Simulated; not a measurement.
CH8AlNOSi (`C[O][Al]([NH2])[SiH3]`). Charge 0, multiplicity 1. The structure was optimised at the PBE0-D4/def2-TZVP level. It is one conformer, not always the lowest.

```xyz
13

C    -2.118    0.254   -0.997
O    -0.800   -0.101   -1.282
Al    0.620   -0.220   -0.376
N     2.073   -0.730   -1.233
Si    0.652    0.294    2.015
H    -2.270    0.515    0.060
H    -2.418    1.119   -1.599
H    -2.795   -0.573   -1.237
H     2.120   -0.954   -2.214
H     2.976   -0.838   -0.802
H     2.009    0.118    2.606
H     0.232    1.701    2.280
H    -0.281   -0.584    2.778
```

(1) What is the dipole moment at r2SCAN/def2-TZVPP? (Estimate.)

(2) And with PBE, B3LYP, ωB97M-V? (Best estimate.)

(3) Give the Mulliken charges with r2SCAN, ωB97M-V, B3LYP in def2-TZVPP. (Estimate.)

Answers

(1) The program gave: 0.71 D, with components (0.41, -0.21, -0.55) D in this frame, pointing from negative to positive charge.

(2) The program gave: PBE 0.74 D, B3LYP 0.65 D, ωB97M-V 0.66 D.

(3) The calculation gave: 
```csv
atom,r2SCAN,ωB97M-V,B3LYP
C1,0.04,-0.15,-0.10
O2,-0.40,-0.37,-0.39
Al3,0.60,0.53,0.54
N4,-0.46,-0.36,-0.41
Si5,0.00,-0.08,0.02
H6,0.03,0.09,0.07
H7,0.05,0.11,0.09
H8,0.05,0.11,0.09
H9,0.15,0.11,0.13
H10,0.15,0.10,0.13
H11,-0.07,-0.03,-0.06
H12,-0.07,-0.02,-0.06
H13,-0.07,-0.02,-0.06
```

B3LYP here is the variant with VWN-RPA as its local correlation; programs differ in this.

Wall-clock times of runs on this molecule (13 atoms): PBE0-D4/def2-TZVPP single point, 4.1 s; wB97M-V/def2-TZVPP single point, 15 s; PBE0-D4/def2-TZVP relaxation, 2 min. They ran on 4 threads of Arm Neoverse V1. The hosts were shared with other jobs. The program was a development build.
